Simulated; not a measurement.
The numbers below are computed, except where a source is named.
Bk LXXVII, configuration [Ar] 3d3. Code: a radial shooting solver on a logarithmic mesh with Libxc functionals. Model: non-relativistic Kohn-Sham, PBE, spin-polarised, spherical densities, point nucleus; open shells are filled with parallel spins first (spin-orbit coupling, left out, can overturn this in heavy ions); relativity is left out, which matters for an element this heavy.

Unscreened Slater integrals over Kohn-Sham orbitals (cm^-1). They are taken over the spin-up orbitals.

integral,value
"F0(3d,3d)",1610100
"F2(3d,3d)",840480
"F4(3d,3d)",545730
"F0(3d,3p)",1458500
"F2(3d,3p)",693340
"G1(3d,3p)",696060
"G3(3d,3p)",477870
"F0(3d,3s)",1402400
"G2(3d,3s)",485140
"F0(3d,2p)",2015600
"F2(3d,2p)",657730
"G1(3d,2p)",638030
"G3(3d,2p)",370230
"F0(3p,3p)",1371400
"F2(3p,3p)",690140
"F0(3p,3s)",1325200
"G1(3p,3s)",837140
"F0(3p,2p)",1804800
"F2(3p,2p)",473690
"G0(3p,2p)",183740
"G2(3p,2p)",206090
"F0(3s,3s)",1288300
"F0(3s,2p)",1687800
"G1(3s,2p)",176580
"F0(2p,2p)",3665500
"F2(2p,2p)",1762200

Derived for the open shells (J is the average intra-shell exchange parameter used in DFT+U). 3d: Racah B = F2/49 - 5 F4/441 = 10970 cm^-1, C = 35 F4/441 = 43310 cm^-1, C/B = 3.95, F4/F2 = 0.649, J = (F2 + F4)/14 = 99010 cm^-1.

Cost: the calculation behind this took 0.1 s of wall time on one thread (processor not recorded).
